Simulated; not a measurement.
Results of a calculation; reference values are marked as such.
Question: Coulomb parameter of the 3d shell of the copper ion Cu2+ in the model configuration [Ar] 3d8 4s1, as a second difference U = [E(n + 0.5) + E(n - 0.5) - 2 E(n)] / (0.5)^2 with all orbitals relaxed. "Bare": the charge of the atom changes with n. "Screened": the 4s shell takes up the change at fixed total charge, which measures U(3d,3d) + U(4s,4s) - 2 U(3d,4s). Level of theory: scalar-relativistic Kohn-Sham, BLYP, spin-unpolarised, spherical densities, finite nucleus; Fermi nuclear charge, rms radius 3.8823 fm (a radial shooting solver on a logarithmic mesh with Libxc functionals). Estimate both.

Answer: U(bare) = 19.174 eV, U(screened by 4s) = 5.046 eV, against the Slater integral F0(3d,3d) = 29.013 eV with frozen orbitals.

Timing: 5 timed runs behind this took 0.1 s of wall time each, on one thread (processor not recorded).
